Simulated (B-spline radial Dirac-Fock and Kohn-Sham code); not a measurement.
The computed values come from a radial atomic solver: relaxed Dirac-Fock hole states (ΔSCF) with Breit and QED corrections and a finite nucleus. Correlation energy is missing from these numbers.

**Question.** Identify the element and charge state from the binding energies below (tabulated ground configuration; the least bound level is included).

```tsv
level	binding energy (eV)
K	71747.7
M2	2760.2
N1	706.1
N3	526.4
N4	351.2
N7	113.1
O4,5	65.74
```

**Answer.** Re⁵⁺: Z = 75 with 70 electrons, [Xe] 4f14 5d2. The hydrogen-like estimate √(E/Ry) = 72.6 for the K level lies 2.4 below Z (screening lowers it, relativity raises it); the outermost level, at 65.74 eV, fixes the charge.

**Question.** An atom or ion in its tabulated ground configuration has these computed binding energies (the last is its least bound level). Which is it?

```csv
level,binding energy (eV)
K,101148.3
L1,18664.3
L3,15049.3
M2,4346.2
M3,3687.5
N2,1033.2
"P2,3",31.18
```

**Answer.** Fr²⁺: Z = 87 with 85 electrons, [Xe] 4f14 5d10 6s2 6p5. The hydrogen-like estimate √(E/Ry) = 86.2 for the K level lies 0.8 below Z (screening lowers it, relativity raises it); the outermost level, at 31.18 eV, fixes the charge.
